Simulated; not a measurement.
`COC(C)S` + `[CH3][In]([OH])[F]` → `C[O][In]([CH3])[F]` + `CC(O)S`  (substitution at a C–O bond)

Program: an electronic-structure code. Geometries: PBE0-D4/def2-TZVP. ΔE: electronic, gas phase. CCSD(T)/CBS is the MP2 limit (def2-TZVPP, def2-QZVPP) plus CCSD(T) − MP2 in def2-TZVPP, frozen cores. Functionals use def2-TZVPP. HSE06 is defined as in plane-wave codes. Elements past krypton have def2 core potentials. For In outer-core shells are correlated without core-valence functions, which leaves a few kJ/mol of doubt a bond. One conformer a species, not always the lowest.

```
   level  ΔE (eV)
  B97M-V     0.29
HSE06-D4     0.29
```

Task: What does CCSD(T)/CBS give? (An estimate is asked.)

Result: The calculation gave: +0.28 eV. The listed levels differ from it by 0.01, 0.01 eV.

Largest T1 diagnostic among the species: 0.016.

Leaving LDA and LC-ωPBE aside and taking each functional with its dispersion term where it has one, the values, not all of them listed here, spread over 0.05 eV, from BHLYP-D4 to revPBE-D4. LDA lies +0.04 eV from PBE without D4. In def2-TZVPP, CCSD(T) changes the Hartree–Fock value by +0.06 eV (the triples alone add +0.02 eV) and MP2 changes it by +0.09 eV.

CCSD(T)/CBS has its own doubt, a few kJ/mol and more with outer-core shells, so smaller differences from it don't rank the levels.

Wall times of runs on species here (8 to 13 atoms): revPBE-D4/def2-TZVPP single point (4 runs), 1.4 to 2.4 s each; CCSD(T)/def2-TZVPP single point (4 runs), 35 s to 5.6 min each. They ran on 2 to 4 threads of Arm Neoverse V2 or Intel Xeon 6975P-C (where recorded). Some hosts were shared, so the times are rough. The program was a development build.
